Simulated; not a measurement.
Reactions of FH₃OSiZn (`F[SiH2][O][ZnH]`).

Calculated with an electronic-structure code (gas phase, PBE0-D4/def2-TZVP geometries, no zero-point term in ΔE). CCSD(T)/CBS adds triple-zeta CCSD(T) − MP2 to the extrapolated MP2 energy (def2 sets, frozen cores). This one scheme is used for every species. Functionals use def2-TZVPP. For Br, Ga outer-core shells are correlated without core-valence functions, which leaves a few kJ/mol of doubt a bond. Scalar relativity is left out up to krypton. Each species was taken in one conformer, which may not be the lowest.

```tsv
reaction	ωB97M-V (kJ/mol)	CCSD/CBS(def2) (kJ/mol)	PBE0-D4 (kJ/mol)
`F[SiH2][O][ZnH]` + `[SH][GaH2]` → `[ZnH][S][GaH2]` + `O[SiH2]F`	-25	-24	-33
`F[SiH2][O][ZnH]` + `BS` → `B[S][ZnH]` + `O[SiH2]F`	-12	-8	-18
`F[SiH2][O][ZnH]` + HBr → `[ZnH][Br]` + `O[SiH2]F`	-79	-79	-83
`F[SiH2][O][ZnH]` + `CCF` → `C[CH](F)[ZnH]` + `O[SiH2]F`	124	135	121
`F[SiH2][O][ZnH]` + CH₃SH → `C[S][ZnH]` + `O[SiH2]F`	-4	0	-10
```

Give the CCSD(T)/CBS values in the same order. (Estimate.)

Computed: -26, -10, -77, 131, -2 kJ/mol.

Largest T1 diagnostic: 0.017, for `B[S][ZnH]`.

Wall times of runs on species here (2 to 9 atoms): PBE0-D4/def2-TZVPP single point (12 runs), 0.35 to 2.9 s each; PBE0-D4/def2-TZVP vibrational analysis (10 runs), 3.5 to 86 s each. They ran on 2 to 4 threads of various AMD EPYC, Arm Neoverse and Intel Xeon processors (where recorded). Some hosts were shared with other jobs. The program was a development build.
